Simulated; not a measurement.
A set of 12 reactions (group exchange), with CCSD(T)/CBS values in kJ/mol:

| reaction | ΔE |
| --- | --- |
| `CB[Te][AlH2]` + `CCCl` → `[AlH2][CH2]Cl` + `CB[Te]C` | 118.4 |
| `O=[CH][GeH3]` + `B[SiH2]C=N` → `B[SiH2][GeH3]` + `N=CC=O` | -63.4 |
| `[NH2][Al]([Cl])[CH2][SiH3]` + `C#CO` → `OC#C[SiH3]` + `[CH3][Al]([NH2])[Cl]` | -35.5 |
| `[SiH3]C1BO1` + `F/C=C\CF` → `F/C=C(\[SiH3])CF` + `B1CO1` | -6.1 |
| `F[SiH2]C1CO1` + `[CH3][AlH2]` → `[CH3][AlH][SiH2]F` + `C1CO1` | 3.0 |
| `[CH3][Zr]([NH2])([OH])[F]` + `FC1CCC1` → `[CH3][Zr]([OH])([F])[F]` + `NC1CCC1` | -118.8 |
| `F[Si@H]1N[C@@H]1[SiH3]` + `FCOCF` → `FCOC(F)[SiH3]` + `F[SiH]1CN1` | 35.2 |
| `O=C(O)C[SiH3]` + `C[CH2][Al]([F])[F]` → `[F][Al]([F])[SiH3]` + `CCCC(=O)O` | 15.3 |
| `C[Te][AlH][SiH3]` + BH₃ → `B[Te]C` + `[AlH2][SiH3]` | 42.0 |
| `FB[SiH2][SiH3]` + `C[SiH2]N` → `C[SiH](N)BF` + `[SiH3][SiH3]` | 11.4 |
| `C=C(C)CCC` + `CSC` → `CCCCSC` + `C=CC` | 8.9 |
| `O[SiH]([AlH2])CF` + CH₄ → `C[SiH](O)CF` + `[AlH3]` | -16.5 |

Program: an electronic-structure code. Geometries: PBE0-D4/def2-TZVP. ΔE: electronic, gas phase. CBS: MP2 limit from def2 TZ/QZ plus the TZ coupled-cluster correction, frozen cores. This one scheme is used for every species. Double bonds are as drawn, so ΔE can hold a change between cis and trans. DFT in def2-TZVPP. B3LYP here is the variant with VWN-RPA as its local correlation; programs differ in this. def2 core potentials past Kr. For Ge, Te, Zr outer-core shells are correlated without core-valence functions, which leaves a few kJ/mol of doubt a bond. Scalar relativity is left out up to krypton. Each species was taken in one conformer, which may not be the lowest.

Question: Give the mean, mean absolute and largest difference (level minus CCSD(T)/CBS, kJ/mol) for: PBE0-D4, B3LYP-D4, ωB97M-V, r2SCAN, PBE0, HF/def2-TZVPP, MP2/def2-TZVPP, CCSD/def2-TZVPP, CCSD(T)/def2-TZVPP, HF/def2-QZVPP, SCS-MP2/def2-QZVPP, HF/CBS(def2), MP2/CBS(def2), CCSD/CBS(def2). (An estimate is asked.)

Answer: The calculation gave: 
```csv
level,mean,mean absolute,largest
PBE0-D4,-0.7,4.0,-11.2
B3LYP-D4,-0.2,1.9,-3.8
ωB97M-V,0.2,2.8,8.3
r2SCAN,-0.6,3.1,-6.3
PBE0,-1.1,5.0,-12.7
HF/def2-TZVPP,1.9,5.8,18.6
MP2/def2-TZVPP,0.9,3.8,8.3
CCSD/def2-TZVPP,-0.2,1.2,3.2
CCSD(T)/def2-TZVPP,-0.3,1.1,-3.8
HF/def2-QZVPP,1.8,5.6,17.0
SCS-MP2/def2-QZVPP,0.9,3.2,6.7
HF/CBS(def2),1.8,5.6,16.8
MP2/CBS(def2),1.3,4.1,8.2
CCSD/CBS(def2),0.1,0.9,2.1
```

The largest T1 diagnostic in the set is 0.017, for `[CH3][Zr]([OH])([F])[F]` (customary mark 0.02).

CCSD(T)/CBS is a level of theory with its own doubt, and the functionals carry their triple-zeta basis error, so these figures describe this set and don't rank the functionals.

Wall-clock times of runs on species here (4 to 18 atoms): PBE0-D4/def2-TZVPP single point (48 runs), 0.25 to 5.5 s each on 2 to 4 threads, plus one NVIDIA H100 GPU for 4 of the runs; B97M-V/def2-TZVPP single point (36 runs), 1 to 16 s each on 2 to 4 threads, plus one NVIDIA H100 GPU for 2 of the runs; MP2/def2-QZVPP single point (42 runs), 3.1 to 46 s each on 2 to 4 threads, plus one NVIDIA H100 GPU for 5 of the runs; PBE0-D4/def2-TZVP vibrational analysis (34 runs), 1.7 s to 3.1 min each on 2 to 4 threads, plus one NVIDIA H100 GPU for one of the runs. They ran on various AMD EPYC, Arm Neoverse and Intel Xeon processors (where recorded). Some hosts and some GPUs were shared, and the program was a development build.
